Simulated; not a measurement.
Someone proposes this structure and relaxes it. Ru(O)4 (intended: SMILES [O]=[Ru](=[O])(=[O])=[O]), all coordinates scaled by 1.25.

```xyz
5

Ru     0.0005     0.0000    -0.0001
O      1.4097     0.8079    -1.1750
O      0.8742    -1.0216     1.4871
O     -1.1413    -1.2406    -1.0844
O     -1.1432     1.4544     0.7724
```
Charge 0, spin multiplicity 1.

**Question.** What does the optimisation end at, by PBE0/def2-TZVP with def2 ECPs, restricted?

**Answer.** After 6 energy evaluations the energy has fallen by 176.0 kcal/mol and the intended bonds are there. The end point (Td): minimum.

Final geometry:
Bond lengths (Å): Ru1–O2 1.663, Ru1–O3 1.663, Ru1–O4 1.663, Ru1–O5 1.663; angles (°): O2–Ru1–O3 109.5, O2–Ru1–O4 109.5, O2–Ru1–O5 109.5, O3–Ru1–O4 109.5, O3–Ru1–O5 109.5, O4–Ru1–O5 109.5.

Bonds are judged by distance (1.2 times the sum of covalent radii, 1.32 for bridging hydrogen, 1.5 where pieces are held stiffly; atoms across a flat four-ring of two O, N, S or halogen bridges, and doubly bridged s-block atoms, are not joined).
